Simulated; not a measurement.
Values are calculated unless marked as measured or tabulated.
La XIV, 44 electrons, occupied as [Kr] 4d8. Code: a radial shooting solver on a logarithmic mesh with Libxc functionals. Model: Dirac Kohn-Sham, exchange-only PBE, spin-unpolarised, spherical densities, finite nucleus; open shells fill j = l - 1/2 first; Fermi nuclear charge, rms radius 4.855 fm.

Normalised radial functions P(r) = r R(r) (large component), r in bohr:

```
   r/bohr * 4d3/2 (the largest magnitude, 1.32, reaches the edge; | marks zero)
 0.002131                             *
 0.002403                             *
 0.002731                             *
 0.003104                             *
   0.0035                             *
 0.003977                             *
 0.004521                             *
 0.005097                             *
 0.005793                             *
 0.006584                             *
 0.007423                             *
 0.008437                             *
 0.009589                             *
  0.01081                             *
  0.01229                             *
  0.01397                             *
  0.01575                             *
   0.0179                             *
  0.02034                             *
  0.02293                             |*
  0.02607                             |*
  0.02963                             |*
   0.0334                             |*
  0.03796                             | *
  0.04315                             |  *
  0.04865                             |  *
  0.05529                             |   *
  0.06284                             |    *
  0.07085                             |      *
  0.08053                             |       *
  0.09153                             |         *
   0.1032                             |           *
   0.1173                             |            *
   0.1333                             |              *
   0.1503                             |              *
   0.1708                             |              *
   0.1942                             |              *
   0.2189                             |            *
   0.2488                             |        *
   0.2828                             |   *
   0.3188                            *|
   0.3624                     *       |
   0.4118               *             |
   0.4643         *                   |
   0.5278     *                       |
   0.5998  *                          |
   0.6763  *                          |
   0.7686    *                        |
   0.8736       *                     |
    0.985           *                 |
    1.119                *            |
    1.272                    *        |
    1.435                        *    |
     1.63                          *  |
    1.853                            *|
    2.089                            *|
    2.375                             *
```

4d3/2: eigenvalue -321.75 eV, 1 radial node at r = 0.311 bohr, <r> = 0.718 bohr, 90 % of the charge inside 1.06 bohr.

The calculation behind this took 0.09 s on one thread of Intel Xeon Platinum 8375C. The host was shared with other jobs, which can slow a run.
